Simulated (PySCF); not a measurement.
Species: C₂H₄O₂Si.
Atom-mapped SMILES: `[CH:1]#[C:2][SiH:3]([OH:4])[OH:5]` (hydrogens: H6 on C1; H7 on Si3; H8 on O4; H9 on O5)

Geometry (PBE0-D3(BJ)/def2-SVP, Å), atoms numbered from 1 in this order:
```
atom  x, y, z in Å
C1     2.2749   -0.1472   -0.1284
C2     1.0614   -0.1529   -0.2283
Si3   -0.7770   -0.1452   -0.3404
O4    -1.3344    1.4094   -0.3254
O5    -1.3367   -1.0458    0.9336
H6     3.3480   -0.1444   -0.0495
H7    -1.2620   -0.7186   -1.6097
H8    -1.0449    1.9765    0.3953
H9    -0.6908   -1.2639    1.6113
```

Level of theory: PySCF 2.14.0, density-fitted response routines, TDDFT wB97X-D/def2-SVPD, vertical, gas phase, core orbitals frozen in the response.

Ground-to-excited transition dipoles (e·a0, same axes as the geometry; the sign carries no meaning), for the states with f of 0.002 or more among the lowest 10:

| state | E (hartree) | μx | μy | μz |
| --- | --- | --- | --- | --- |
| S5 | 0.3010 | 0.206 | 0.453 | -0.467 |
| S6 | 0.3018 | -0.699 | 0.472 | 0.433 |
| S7 | 0.3038 | 0.430 | 0.088 | -0.150 |
| S8 | 0.3113 | -0.269 | 0.180 | -0.121 |
| S9 | 0.3208 | -0.980 | -0.226 | -0.139 |
| S10 | 0.3261 | 0.193 | 0.138 | -0.278 |

Task: What oscillator strength does each state have?

Result: f = (2/3) ΔE |μ|² with ΔE in hartree (27.2114 eV).

```
state  |μ|² (au)  |μ| (D)      f
   S5      0.466     1.74  0.093
   S6      0.899     2.41  0.181
   S7      0.216     1.18  0.044
   S8      0.119     0.88  0.025
   S9      1.030     2.58  0.220
  S10      0.134     0.93  0.029
```

Task: Which bond between heavy atoms lies closest to the direction of the S9 transition dipole?

Result: C1–C2 and C2–Si3, at 13° from it; next Si3–O5 at 70°.

Task: What angle do the transition dipoles of S6 and S7 make?

Result: |cos θ| = |μa·μb| / (|μa| |μb|) = 0.74, so θ ≈ 42° (taken between 0 and 90°, since the signs are arbitrary).

Task: How is the summed strength of these states shared among x, y and z?

Result: (2/3) Σ ΔE μα² gives 0.373 for x, 0.109 for y and 0.110 for z, 0.592 in all.

Task: What peak molar absorption coefficient would the strongest computed level give as a lone Gaussian band 0.5 eV wide at half height?

Result: ε(max) = 2.175×10⁸ f / FWHM, with the width in cm⁻¹. S9: 2.175×10⁸ × 0.2202 / 4033 ≈ 12000 L mol⁻¹ cm⁻¹.

All these states lie below the vertical ionisation energy of 10.94 eV (ΔSCF).

One conformer stands for the species.

Time and hardware: the TDDFT wB97X-D/def2-SVPD run behind this (9 atoms in its input) took 78 s on one thread (processor not recorded).
